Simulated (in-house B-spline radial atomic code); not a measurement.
Configurations of Cf4+, with energies counted from [Rn] (5f5/2)6 (5f7/2)2. Computed with an all-electron radial atomic-structure program (B-spline basis): Dirac-Hartree-Fock, average of each configuration as written, Fermi nucleus of rms radius 5.84348 fm. Energies include first-order Breit, QED and recoil terms.

Occupations are held fixed; configurations that lie above the ionisation limit could autoionise.

```
                                                 configuration  E - E(ref) (eV)  highest orbital  its <r> (bohr)
                               [Rn] (5f5/2)5 (5f7/2)2 (6d3/2)1           14.129            6d3/2           2.055
                               [Rn] (5f5/2)3 (5f7/2)4 (8g9/2)1           55.393            8g9/2           16.89
[Xe] 4f14 (5d3/2)4 (5d5/2)5 (5f5/2)1 (5f7/2)7 6s2 6p6 (9g9/2)1           189.49            9g9/2            21.9
         [Xe] (4f5/2)6 (4f7/2)7 5d10 (5f7/2)8 6s2 6p6 (8p3/2)1           571.29            8p3/2           5.912
         [Xe] (4f5/2)5 (4f7/2)8 5d10 (5f7/2)8 6s2 6p6 (7g9/2)1           594.87            7g9/2           12.42
```

(1) Order these further configurations by energy, lowest first.
A. [Rn] (5f5/2)1 (5f7/2)7
B. [Xe] 4f14 5d10 (5f7/2)8 6s2 (6p1/2)1 (6p3/2)4 (8f7/2)1
C. [Xe] 4f14 5d10 (5f5/2)2 (5f7/2)6 6s2 (6p1/2)1 (6p3/2)4 (8g7/2)1
D. [Rn] (5f5/2)4 (5f7/2)4
E. [Rn] (5f7/2)8

(2) How far above the reference does [Rn] (5f5/2)3 (5f7/2)4 10s1 lie?

Results:

(1) D (5.3519 eV), E (8.2579 eV), A (8.5094 eV), B (80.918 eV), C (85.197 eV).

(2) 51.552 eV; its least bound orbital is 10s1/2 with <r> = 11.13 bohr.

Time and hardware: 12 timed runs behind this needed 1.6 to 4.2 s of wall time each (median 2 s), on one thread (processor not recorded).
